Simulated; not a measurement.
Task: Name a neutral molecule of C, F, Si and H with HOMO–LUMO gap (ωB97M-V/def2-TZVPP) between 12.45 and 12.75 eV and HOMO energy (PBE/def2-TZVPP) between -7.85 and -7.55 eV (PBE0-D4/def2-TZVP geometry).

Result: `C#C[SiH](F)F` (12.54 eV, -7.76 eV). Other molecules can fit too; these were computed, each in one conformer that needn't be the lowest.

Wall times of runs on this molecule (7 atoms): PBE0-D4/def2-TZVPP single point, 2.7 s; PBE0-D4/def2-TZVP vibrational analysis, 67 s. They ran on 2 threads (processor not recorded). The program was a development build.
